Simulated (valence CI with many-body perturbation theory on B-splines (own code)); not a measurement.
Db99+: calculated level list

Level of theory: valence CI with perturbative core correlation (CI+MBPT): four valence electrons over a frozen Dirac-Fock core [He], a basis of 11 s, 11 p, 10 d, 8 f, 5 g, 2 h functions for each j, with the one-electron correlation potential Σ1, the two-electron term Σ2, the three-electron term Σ3, Breit, model QED; selected CI, second order for the rest (own B-spline code, finite nucleus).

No measured spectrum was set against this ion. As an estimate, large intervals hold to a few tenths of a per cent, small ones and those within an open d or f shell to about a per cent. Among the levels kept, up to 1400 cm⁻¹ of a level comes from second order outside the variational space, and about a tenth of that is noise between levels of different J, which matters for small intervals.

Levels 136 to 156 of 156, with energies above the lowest level, (2s^2 2p1/2^2) J=0. "Leading %" is the weight of the configuration and term that name the level; weights of strongly mixed levels are sums over their largest components and can fall short. In the jj column 3d3/2^4 stands for four electrons in 3d with j = 3/2. Lifetimes count E1, E2, E3, M1 and M2 decay at the calculated energies, and are blank where another channel may lead or the interval is too uncertain; long ones can be off by a factor of two.

| No. | Configuration | Term | J | E (eV) | Leading % | Leading jj | Lifetime | g |
| --- | --- | --- | --- | --- | --- | --- | --- | --- |
| 136 | 2s 2p2 3d | 3F | 3 | 36760 | 35 | 2s 2p1/2 2p3/2 3d5/2 (96 %) | 118 as | 1.294 |
| 137 | 2s 2p2 3d | 3P | 1 | 36783 | 20 | 2s 2p1/2 2p3/2 3d5/2 (70 %) | 215 as | 1.240 |
| 138 | 2s 2p2 3d | 3D | 3 | 36789 | 23 | 2s 2p1/2 2p3/2 3d5/2 (64 %) | 228 as | 1.211 |
| 139 | 2s 2p2 3d | 3F | 4 | 36797 | 60 | 2s 2p1/2 2p3/2 3d5/2 (100 %) | 120 as | 1.177 |
| 140 | 2s 2p2 3d | 3D | 1 | 36803 | 30 | 2p1/2^2 2p3/2 3p3/2 (53 %) | 244 as | 1.020 |
| 141 | 2s 2p2 3d | 1D | 2 | 36806 | 34 | 2s 2p1/2 2p3/2 3d5/2 (93 %) | 182 as | 1.106 |
| 142 | 2p3 3p | 3D | 3 | 36807 | 29 | 2p1/2^2 2p3/2 3p3/2 (58 %) | 246 as | 1.279 |
| 143 | 2s 2p2 3d | 3P | 0 | 36838 | 53 | 2s 2p1/2 2p3/2 3d5/2 (91 %) | 150 as |  |
| 144 | 2s 2p2 3d | 1P | 1 | 36840 | 32 | 2s 2p1/2 2p3/2 3d5/2 (83 %) | 170 as | 1.039 |
| 145 | 2p3 3p | 3P | 2 | 36854 | 43 | 2p1/2^2 2p3/2 3p3/2 (89 %) | 513 as | 1.284 |
| 146 | 2p3 3p | 3P | 0 | 36905 | 61 | 2p1/2^2 2p3/2 3p3/2 (90 %) | 478 as |  |
| 147 | 2s 2p2 3d | 3F | 4 | 36912 | 47 | 2s 2p1/2 2p3/2 3d5/2 (100 %) | 354 as | 1.085 |
| 148 | 2s 2p2 3d | 3D | 3 | 36915 | 43 | 2s 2p1/2 2p3/2 3d5/2 (98 %) | 481 as | 1.216 |
| 149 | 2p3 3d | 3D° | 2 | 36919 | 33 | 2p1/2^2 2p3/2 3d3/2 (99 %) | 703 as | 1.007 |
| 150 | 2p3 3d | 3F° | 3 | 36929 | 27 | 2p1/2^2 2p3/2 3d3/2 (99 %) | 1.03 fs | 1.019 |
| 151 | 2s 2p2 3d | 1F | 3 | 36934 | 43 | 2s 2p1/2 2p3/2 3d5/2 (100 %) | 104 as | 1.050 |
| 152 | 2p3 3d | 3D° | 1 | 36938 | 37 | 2p1/2^2 2p3/2 3d3/2 (99 %) | 402 as | 1.021 |
| 153 | 2s 2p2 3d | 3P | 1 | 36938 | 43 | 2s 2p1/2 2p3/2 3d5/2 (100 %) | 147 as | 1.400 |
| 154 | 2s 2p2 3d | 3P | 2 | 36939 | 50 | 2s 2p1/2 2p3/2 3d5/2 (98 %) | 100 as | 1.218 |
| 155 | 2s 2p2 3d | 3D | 2 | 36945 | 41 | 2s 2p1/2 2p3/2 3d5/2 (100 %) | 143 as | 1.079 |
| 156 | 2p3 3d | 3P° | 0 | 36953 | 66 | 2p1/2^2 2p3/2 3d3/2 (99 %) | 1.53 fs |  |

Timing: the calculation behind this took 2.8 min of wall time on one thread of Arm Neoverse N1. The host was shared, so the time is rough.
